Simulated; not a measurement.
Mulliken charges of CH3BN2O, SMILES `N#CB(N)O` from ωB97M-V/def2-TZVPP (PBE0-D4/def2-TZVP geometry).

```tsv
atom	x (Å)	y (Å)	z (Å)	charge (e)
N1	1.544	-1.650	1.312	-0.012
C2	0.830	-0.972	0.717	-0.219
B3	-0.162	-0.086	-0.098	0.255
N4	0.101	1.273	-0.231	-0.225
O5	-1.267	-0.642	-0.669	-0.272
H6	0.904	1.717	0.175	0.140
H7	-0.508	1.886	-0.746	0.142
H8	-1.352	-1.584	-0.516	0.191
```

By hand: the dipole of these point charges (1 e Å = 4.8032 D).

Σ q r = (-0.124, 0.305, -0.144) e Å, of length 0.359 e Å = 1.72 D.

How does the dipole of the full density compare? (Estimate.)

Computed: (-0.321, 0.466, -0.303) e Å, 3.08 D; the point charges give 0.56 times that, at 12° from its direction.

Point charges leave out the atoms' own dipoles, such as those of lone pairs, and Mulliken's split depends on the basis, so the two needn't agree.

Wall-clock times of runs on this molecule (8 atoms): PBE0-D4/def2-TZVPP single point, 2.7 s; PBE0-D4/def2-TZVP vibrational analysis, 1.7 min. They ran on 2 threads of Arm Neoverse V1. The hosts were shared, so the times are rough. The program was a development build.
